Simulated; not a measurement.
Consider the substitution at a C–Si bond: `F[C@H]1O[C@H]1[SiH3]` + HCl → `F[C@H]1O[C@@H]1Cl` + SiH₄.

Isolated molecules relaxed with PBE0-D4/def2-TZVP; ΔE leaves out vibrations. CBS: MP2 limit from def2 TZ/QZ plus the TZ coupled-cluster correction, frozen cores. This one scheme is used for every species. DFT in def2-TZVPP.

`F[C@H]1O[C@H]1[SiH3]`:

```xyz
10

F    -0.280   -1.980   -0.610
C    -0.205   -1.374    0.596
O     1.024   -0.875    0.936
C    -0.057    0.074    0.671
Si    0.139    1.167   -0.848
H    -0.730   -1.960    1.346
H    -0.433    0.547    1.579
H    -1.184    1.778   -1.144
H     0.620    0.377   -2.002
H     1.105    2.247   -0.525
```

HCl:

```xyz
2

Cl   -0.047    0.016   -0.637
H     0.047   -0.016    0.637
```

`F[C@H]1O[C@@H]1Cl`:

```xyz
7

F     0.531    0.246   -1.769
C     0.461    0.404   -0.436
O    -0.735    0.925    0.037
C    -0.445   -0.420    0.337
Cl   -0.116   -0.811    2.005
H     1.379    0.817   -0.029
H    -1.075   -1.160   -0.144
```

SiH₄:

Z-matrix (Å, degrees):
```
Si
H 1 1.485
H 1 1.485 2 109.5
H 1 1.485 2 109.5 3 -120.0
H 1 1.485 2 109.5 3 120.0
```

```
             level  ΔE (kJ/mol)
           PBE0-D4         40.7
            r2SCAN         39.4
SCS-MP2/def2-QZVPP         45.2
      HF/CBS(def2)         41.0
```

(1) What does CCSD(T)/CBS give? (An estimate is asked.)

Largest T1 diagnostic among the species: 0.013.

Results:

(1) The calculation gave: +47.6 kJ/mol. The listed levels differ from it by -6.9, -8.2, -2.4, -6.6 kJ/mol.

In def2-TZVPP, CCSD(T) changes the Hartree–Fock value by +4.8 kJ/mol (the triples alone add −1.2 kJ/mol) and MP2 changes it by +5.2 kJ/mol. The D4 term adds +3.2 kJ/mol with B3LYP and +1.9 kJ/mol with PBE0; it sums over pairs of atoms, weighted by their polarisabilities, and B3LYP, whose exchange is more repulsive, gets the larger term.

B3LYP here is the variant with VWN-RPA as its local correlation; programs differ in this.

CCSD(T)/CBS has its own doubt, a few kJ/mol and more with outer-core shells, so smaller differences from it don't rank the levels.

Wall times of runs on species here (2 to 10 atoms): PBE0-D4/def2-TZVPP single point (4 runs), 0.2 to 2.2 s each on 2 to 4 threads; CCSD(T)/def2-QZVPP single point (2 runs), 0.95 to 12 s each on 2 threads; PBE0-D4/def2-TZVP vibrational analysis (3 runs), 1.5 to 95 s each on 2 threads; PBE0-D4/def2-TZVP relaxation (4 runs), 0.65 to 23 s each on 2 to 4 threads; MP2/def2-QZVPP single point (2 runs), 14 to 15 s each on 2 to 4 threads; CCSD(T)/def2-TZVPP single point (4 runs), 0.25 to 91 s each on 2 to 4 threads. They ran on Arm Neoverse V2 or Intel Xeon Platinum 8375C (where recorded). Some hosts were shared with other jobs. The program was a development build.
